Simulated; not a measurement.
Species: K III. Configuration: [He] 2s2 2p5.75 3s2 3p5.25 (fractional occupations, a model configuration). Method: non-relativistic Kohn-Sham, PBE, spin-polarised, spherical densities, point nucleus; open shells are filled with parallel spins first; computed with a radial shooting solver on a logarithmic mesh with Libxc functionals.

Unscreened Slater integrals over Kohn-Sham orbitals (hartree). They are taken over the spin-up orbitals.

integral      value
F0(3p,3p)   0.67836
F2(3p,3p)   0.34222
F0(3p,3s)   0.70527
G1(3p,3s)   0.46994
F0(3p,2p)   0.92231
F2(3p,2p)   0.17014
G0(3p,2p)  0.067073
G2(3p,2p)  0.068608
F0(3s,3s)   0.73568
F0(3s,2p)   0.97764
G1(3s,2p)  0.076781
F0(2p,2p)    2.6264
F2(2p,2p)    1.2275

Derived for the open shells (J is the average intra-shell exchange parameter used in DFT+U). 2p: J = F2/5 = 0.2455 hartree. 3p: J = F2/5 = 0.06844 hartree.

Cost: the calculation behind this took 0.14 s of wall time on one thread (processor not recorded).
